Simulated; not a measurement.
All-electron atom: Er2+ in [Xe] 4f12 (the NIST ground configuration). Method: scalar-relativistic Kohn-Sham, BLYP, spin-polarised, spherical densities, point nucleus; open shells are filled with parallel spins first (spin-orbit coupling, left out, can overturn this in heavy ions); computed with a radial shooting solver on a logarithmic mesh with Libxc functionals.

Unscreened Slater integrals over Kohn-Sham orbitals (cm^-1). They are taken over the spin-up orbitals.

integral,value
"F0(4f,4f)",255430
"F2(4f,4f)",117940
"F4(4f,4f)",73367
"F6(4f,4f)",52610
"F0(4f,5p)",159840
"F2(4f,5p)",54175
"G2(4f,5p)",29445
"G4(4f,5p)",22266
"F0(4f,5s)",182290
"G3(4f,5s)",34656
"F0(5p,5p)",133350
"F2(5p,5p)",71438
"F0(5p,5s)",143910
"G1(5p,5s)",95234
"F0(5s,5s)",158120

Derived for the open shells (J is the average intra-shell exchange parameter used in DFT+U). 4f: F4/F2 = 0.622, F6/F2 = 0.446, J = (286 F2 + 195 F4 + 250 F6)/6435 = 9509 cm^-1.

Cost: the run behind this took 0.32 s of wall time on one thread (processor not recorded).
